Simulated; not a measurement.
C6H12Al2N2S2⁺, that is (Me2Al-mu-NCS)2 with one electron fewer, relaxed as a doublet with UKS PBE-D4/def2-SVP, starting from the PBE-D4/def2-SVP geometry of the neutral singlet. Force threshold 0.03 eV/Å.

Start:

```tsv
atom	x (Å)	y (Å)	z (Å)
Al1	0.441	-0.345	-1.373
C2	1.488	1.003	-2.340
C3	-0.083	-2.119	-2.024
N4	1.140	-0.510	0.497
C5	2.182	-0.978	0.953
S6	3.515	-1.578	1.537
Al7	-0.445	0.349	1.371
C8	-1.481	-1.025	2.313
C9	0.068	2.114	2.055
N10	-1.134	0.533	-0.501
C11	-2.167	1.018	-0.958
S12	-3.490	1.640	-1.544
H13	2.490	0.613	-2.622
H14	0.983	1.305	-3.282
H15	1.646	1.921	-1.738
H16	-0.703	-2.045	-2.943
H17	0.805	-2.736	-2.281
H18	-0.672	-2.682	-1.270
H19	-2.489	-0.648	2.593
H20	-1.626	-1.936	1.694
H21	-0.979	-1.338	3.254
H22	0.678	2.029	2.980
H23	0.661	2.692	1.317
H24	-0.827	2.721	2.312
```

| step | energy (eV) | largest force component (eV/Å) | SCF passes |
| --- | --- | --- | --- |
| 1 | -44213.2033 | 0.947 | 28 |
| 2 | -44213.2645 | 0.438 | 25 |
| 3 | -44213.2873 | 0.067 | 26 |
| 4 | -44213.2895 | 0.022 | 25 |

Force components are those of the run's own axes.

End:

```xyz
24

Al    0.4383   -0.3395   -1.3535
C     1.4968    0.9800   -2.3867
C    -0.0590   -2.1170   -2.0783
N     1.1281   -0.5074    0.4925
C     2.1779   -0.9840    0.9526
S     3.4985   -1.5832    1.5315
Al   -0.4359    0.3445    1.3531
C    -1.4927   -0.9950    2.3635
C     0.0463    2.1148    2.1031
N    -1.1200    0.5237   -0.4940
C    -2.1657    1.0086   -0.9548
S    -3.4808    1.6190   -1.5347
H     2.4734    0.5229   -2.6449
H     0.9436    1.2248   -3.3159
H     1.6487    1.8928   -1.7781
H    -0.6594   -1.9662   -2.9981
H     0.8706   -2.6680   -2.3266
H    -0.6464   -2.6744   -1.3226
H    -2.4734   -0.5469    2.6220
H    -1.6354   -1.9003    1.7415
H    -0.9427   -1.2486    3.2922
H     0.6406    1.9561    3.0256
H     0.6363    2.6852    1.3593
H    -0.8878    2.6580    2.3514
```

By distances, no bond broke or formed. The bond that changes most is N4–Al7, from 2.00 to 1.98 Å (atoms count from 1).

No frequencies were taken in this run, so the end may be a saddle point.

It took 19 s on 2 threads of AMD EPYC 7R13 on a shared host and a share (18 GiB) of an NVIDIA H100 80GB HBM3, peak host memory 0.89 GiB.
